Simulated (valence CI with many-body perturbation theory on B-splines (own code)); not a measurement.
# Energy levels of Fr¹⁴⁺

Level of theory: valence CI with perturbative core correlation (CI+MBPT): five valence electrons over a frozen Dirac-Fock core [Xe] 4f14, a basis of 7 s, 7 p, 8 d, 6 f, 4 g, 1 h functions for each j, with the one-electron correlation potential Σ1, the two-electron term Σ2, the three-electron term Σ3, Breit, model QED; selected CI, second order for the rest, scaled by the run's own slope (own B-spline code, finite nucleus).

No measured spectrum was set against this ion. As an estimate, terms of the open shell hold to 2 to 4 % of their energy, and close levels can change places. Among the levels kept, up to 850 cm⁻¹ of a level comes from second order outside the variational space, and about a tenth of that is noise between levels of different J, which matters for small intervals. Excitations out of the core, of the other parity, are not computed and may begin above about 62.1 eV (a cautious bound); beyond it only levels of the ground parity were kept, without lifetimes.

Levels 46 to 90 of 100, with energies above the lowest level, (5d3/2^4 5d5/2) J=5/2. "Leading %" is the weight of the configuration and term that name the level; weights of strongly mixed levels are sums over their largest components and can fall short. In the jj column 3d3/2^4 stands for four electrons in 3d with j = 3/2.

```
No.  Configuration  Term     J  E (eV)  Leading %      g  Second component                 Leading jj
 46          5d⁴6s    ⁴D   5/2  73.101         25  0.994     25 % 5d⁴6s ⁴G    5d3/2^3 5d5/2 6s (87 %)
 47          5d⁴6s    ⁶D   1/2  75.748         36  2.219     26 % 5d⁴6s ⁴P  5d3/2^2 5d5/2^2 6s (89 %)
 48          5d⁴6s    ⁶D   9/2  75.798         39  1.239     32 % 5d⁴6s ⁴H  5d3/2^2 5d5/2^2 6s (86 %)
 49          5d⁴6s    ⁶D   5/2  76.090         26  1.303     20 % 5d⁴6s ²D  5d3/2^2 5d5/2^2 6s (69 %)
 50          5d⁴6s    ⁶D   7/2  76.219         34  1.218     24 % 5d⁴6s ⁴G  5d3/2^2 5d5/2^2 6s (70 %)
 51          5d⁴6s    ⁴F   3/2  76.727         33  0.946     26 % 5d⁴6s ⁴D  5d3/2^2 5d5/2^2 6s (86 %)
 52          5d⁴6s    ⁴D   7/2  77.076         35  1.072     34 % 5d⁴6s ⁴H  5d3/2^2 5d5/2^2 6s (96 %)
 53          5d⁴6s    ⁴H  11/2  77.110         63  1.166     29 % 5d⁴6s ⁴G  5d3/2^2 5d5/2^2 6s (98 %)
 54          5d⁴6s    ⁴D   5/2  77.205         48  1.033     38 % 5d⁴6s ⁴G  5d3/2^2 5d5/2^2 6s (93 %)
 55          5d⁴6s    ⁴P   3/2  77.805         47  1.470     39 % 5d⁴6s ⁴D  5d3/2^2 5d5/2^2 6s (91 %)
 56          5d⁴6s    ⁴H  13/2  77.860         58  1.165     42 % 5d⁴6s ²I  5d3/2^2 5d5/2^2 6s (96 %)
 57          5d⁴6s    ²H   9/2  78.041         40  1.016     24 % 5d⁴6s ⁴H  5d3/2^2 5d5/2^2 6s (95 %)
 58          5d⁴6s    ⁴D   1/2  78.392         58  0.486     30 % 5d⁴6s ²P  5d3/2^2 5d5/2^2 6s (94 %)
 59          5d⁴6s    ⁴F   5/2  78.615         40  1.215     29 % 5d⁴6s ⁴D  5d3/2^2 5d5/2^2 6s (92 %)
 60          5d⁴6s    ⁴D   7/2  78.756         32  1.228     23 % 5d⁴6s ⁴F  5d3/2^2 5d5/2^2 6s (90 %)
 61          5d⁴6s    ²I  11/2  78.770         49  1.016     42 % 5d⁴6s ²H  5d3/2^2 5d5/2^2 6s (98 %)
 62          5d⁴6s    ²G   9/2  78.882         47  1.133     40 % 5d⁴6s ⁴G  5d3/2^2 5d5/2^2 6s (94 %)
 63          5d⁴6s    ²G   7/2  79.273         66  0.958     18 % 5d⁴6s ⁴G  5d3/2^2 5d5/2^2 6s (94 %)
 64          5d⁴6s    ²P   3/2  79.551         28  0.951     26 % 5d⁴6s ²D  5d3/2^2 5d5/2^2 6s (87 %)
 65          5d⁴6s    ²F   5/2  79.694         43  1.065     25 % 5d⁴6s ²D  5d3/2^2 5d5/2^2 6s (91 %)
 66          5d⁴6s    ⁴F   9/2  81.071         58  1.301     19 % 5d⁴6s ⁶D  5d3/2^2 5d5/2^2 6s (63 %)
 67          5d⁴6s    ⁴P   5/2  81.313         36  1.255     21 % 5d⁴6s ⁴F  5d3/2^2 5d5/2^2 6s (86 %)
 68          5d⁴6s    ⁴F   3/2  81.374         48  0.736     29 % 5d⁴6s ²D  5d3/2^2 5d5/2^2 6s (90 %)
 69          5d⁴6s    ⁴F   7/2  82.185         27  1.212     17 % 5d⁴6s ²F  5d3/2^2 5d5/2^2 6s (48 %)
 70          5d⁴6s    ²F   7/2  83.104         32  1.207     22 % 5d⁴6s ⁴F    5d3/2 5d5/2^3 6s (68 %)
 71          5d⁴6s    ²G   9/2  83.113         35  1.202     31 % 5d⁴6s ⁴F    5d3/2 5d5/2^3 6s (57 %)
 72          5d⁴6s    ⁴P   5/2  83.527         41  1.366     26 % 5d⁴6s ²D  5d3/2^2 5d5/2^2 6s (74 %)
 73          5d⁴6s    ⁴G  11/2  83.592         62  1.207     30 % 5d⁴6s ⁴H    5d3/2 5d5/2^3 6s (98 %)
 74          5d⁴6s    ²F   5/2  83.669         29  1.031     20 % 5d⁴6s ⁴D    5d3/2 5d5/2^3 6s (93 %)
 75          5d⁴6s    ²G   7/2  83.850         39  1.023     18 % 5d⁴6s ⁴D    5d3/2 5d5/2^3 6s (69 %)
 76          5d⁴6s    ⁴D   3/2  83.918         39  1.283     18 % 5d⁴6s ²P    5d3/2 5d5/2^3 6s (63 %)
 77          5d⁴6s    ⁴D   1/2  83.985         63  0.640     16 % 5d⁴6s ²P    5d3/2 5d5/2^3 6s (94 %)
 78          5d⁴6s    ²I  13/2  84.121         58  1.141     42 % 5d⁴6s ⁴H    5d3/2 5d5/2^3 6s (96 %)
 79          5d⁴6s    ²D   3/2  84.433         45  1.111     22 % 5d⁴6s ⁴P  5d3/2^2 5d5/2^2 6s (62 %)
 80          5d⁴6s    ²G   9/2  84.861         56  1.079     16 % 5d⁴6s ²H    5d3/2 5d5/2^3 6s (96 %)
 81          5d⁴6s    ²H  11/2  84.959         50  1.026     42 % 5d⁴6s ²I    5d3/2 5d5/2^3 6s (98 %)
 82          5d⁴6s    ⁴P   1/2  85.276         42  2.002     37 % 5d⁴6s ²S    5d3/2 5d5/2^3 6s (63 %)
 83          5d⁴6s    ⁴P   5/2  85.597         34  1.215     32 % 5d⁴6s ⁴F    5d3/2 5d5/2^3 6s (76 %)
 84          5d⁴6s    ²F   7/2  85.844         38  1.199     29 % 5d⁴6s ⁴D    5d3/2 5d5/2^3 6s (94 %)
 85          5d⁴6s    ⁴F   3/2  85.878         46  0.840     35 % 5d⁴6s ²P    5d3/2 5d5/2^3 6s (91 %)
 86          5d⁴6s    ²F   5/2  86.349         44  0.999     34 % 5d⁴6s ²D    5d3/2 5d5/2^3 6s (94 %)
 87          5d⁴6s    ²S   1/2  88.056         53  2.180     37 % 5d⁴6s ⁴P    5d3/2 5d5/2^3 6s (44 %)
 88          5d⁴6s    ⁴P   3/2  88.124         68  1.557     17 % 5d⁴6s ²P    5d3/2 5d5/2^3 6s (92 %)
 89          5d⁴6s    ⁴F   7/2  88.169         48  1.171     40 % 5d⁴6s ²F    5d3/2 5d5/2^3 6s (97 %)
 90          5d⁴6s    ²F   5/2  88.632         60  0.959     28 % 5d⁴6s ⁴F    5d3/2 5d5/2^3 6s (94 %)
```

Where two levels of one J and parity lie close, their mixing, g and order are uncertain.

Run time: the run behind this took 50 min on one thread of Arm Neoverse N1. The host was shared, so the time is rough.
